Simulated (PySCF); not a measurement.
**Dipole response of Ra+ (radium, charge +1)**

[Rn] 7s1, 2S determinant. Calculation: PySCF 2.14, in ANO-RCC-VTZP (9s8p5d3f2g, 97 functions); scalar relativity by spin-free X2C-1e. Coupled (time-dependent) response in atomic units; α is the mean over directions. The basis has no added diffuse functions, which lowers α and C₆.

```
method  mean α (bohr³)  C₆ (like pair)  S(−4)
   UHF           142.0            1726  14110
   PBE           105.6            1184   7479
```

S(−4) is the Cauchy moment in α(ω) = α(0) + S(−4) ω² + …

α(iu) at UHF:

```
u (hartree)  α(iu) (bohr³)
          0          142.0
     0.0500          114.2
      0.100          74.27
      0.200          35.90
      0.300          22.93
      0.500          13.71
      0.750          9.134
       1.00          6.659
       1.50          4.048
       2.00          2.752
       3.00          1.540
       5.00         0.6964
```

A single London oscillator, α(iu) = α/(1 + u²/ω²), gives C₆ = (3/4) ω α². Matching the computed C₆ needs ω = 4 × 1726 / (3 × 142.0²) = 0.114 hartree.

For an ion, C₆ is the dispersion term alone; charge-induced terms of lower order in 1/R come first.

Spin-orbit coupling, which splits the p, d and f shells strongly at this Z, is absent.
